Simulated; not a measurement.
Energy profile

The step: CH₃Cl₂Ga ([CH3][Ga]([Cl])[Cl]) + H₂ → CH₄ClGa ([CH3][GaH][Cl]) + HCl; bonds formed: Ga1–H6, Cl2–H5; bonds broken: Ga1–Cl2, H5–H6 (atoms numbered as in the saddle structure below).

```
9
angstrom
Ga 0.0508 0.4127 0.4960
Cl -1.1516 -1.4926 1.5990
C 0.0627 0.1173 -1.4256
Cl -0.5891 2.1961 1.4943
H 0.2753 -1.0483 1.7263
H 1.1718 -0.3824 1.4811
H 0.7674 0.7996 -1.9028
H -0.9350 0.3087 -1.8224
H 0.3478 -0.9111 -1.6458
```

Electronic energies by CCSD(T) at an estimated basis limit (MP2 extrapolated from triple and quadruple zeta, plus CCSD(T) − MP2 in triple zeta), on PBE0-D4/def2-TZVP structures; CH$_{5}$Cl$_{2}$Ga, singlet; no counterpoise correction. Basis: def2-TZVPP and def2-QZVPP; cores frozen in the correlated methods. Filled d shells of the heavier atoms are correlated. The def2 sets are not built for correlating such inner shells, so the correlated values are less sure here. Extrapolation: Hartree–Fock as exp(−7.88 √X), correlation as X^−2.97.

(1) Give the profile in eV, counted from the separated reactants. (Judge from chemistry; the value comes from the calculation.)

T1 diagnostic: at most 0.012.

Results:

(1) The calculation gives:
| point | eV |
| --- | --- |
| separated: CH$_{3}$Cl$_{2}$Ga (linked as [CH3][Ga]([Cl])[Cl]; Ga1, Cl2, C3, Cl4, H7, H8, H9; singlet) + H$_{2}$ (H5, H6; singlet) | 0.000 |
| start structure | -0.062 |
| saddle | 1.410 |
| end structure | 0.821 |
| separated: CH$_{4}$ClGa (linked as [CH3][GaH][Cl]; Ga1, C3, Cl4, H6, H7, H8, H9; singlet) + HCl (Cl2, H5; singlet) | 1.095 |

For scale, one of the runs: CCSD(T)/def2-TZVPP, 233 basis functions, launched by `dft run in.yaml --threads 8 --pin off --events-out ev --progress --plain --max-ram 19148MiB`. Hardware: 8 CPU threads of an Arm Neoverse V1, shared host. Wall time 81 s; peak host memory 3.9 GiB.
